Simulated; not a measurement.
The oganesson ion Og33+, 85 electrons, occupied as [Xe] 4f14 5d10 5f(5/2: 6, 7/2: 0) 6s1 (not the ground configuration). Method: Dirac Kohn-Sham, BLYP, spin-unpolarised, spherical densities, finite nucleus; Fermi nuclear charge, rms radius 6.14 fm (estimated from 0.836 A^(1/3) + 0.57 fm); computed with a radial shooting solver on a logarithmic mesh with Libxc functionals.

Radial electron density D(r) = 4 pi r^2 rho(r):

```
   r/bohr * D(r) (the largest magnitude, 248, reaches the edge; | marks zero)
0.0006419 |               *
0.0008425 |                   *
 0.001097 |                        *
  0.00144 |                              *
  0.00189 |                                     *
 0.002481 |                                           *
 0.003256 |                                                *
 0.004274 |                                                  *
 0.005566 |                                                  *
 0.007306 |                                               *
 0.009589 |                                          *
  0.01259 |                                        *
  0.01652 |                                           *
  0.02169 |                                                  *
  0.02846 |                                                     *
  0.03706 |                                                 *
  0.04865 |                                            *
  0.06386 |                                                 *
  0.08382 |                                                      *
     0.11 |                                             *
   0.1444 |                                      *
    0.188 |                                          *
   0.2468 |                                  *
    0.324 |                   *
   0.4252 |                *
   0.5582 |            *
   0.7326 |    *
    0.954 |*
    1.252 *
    1.644 *
```

D(r) has 4 maxima, at r = 0.00471, 0.0278, 0.0818, 0.194 bohr, and minima at 0.0124, 0.0490, 0.142 bohr, inside which lie 2.36, 10.39, 30.28 electrons.

Cost: the run behind this took 0.13 s of wall time on one thread (processor not recorded).
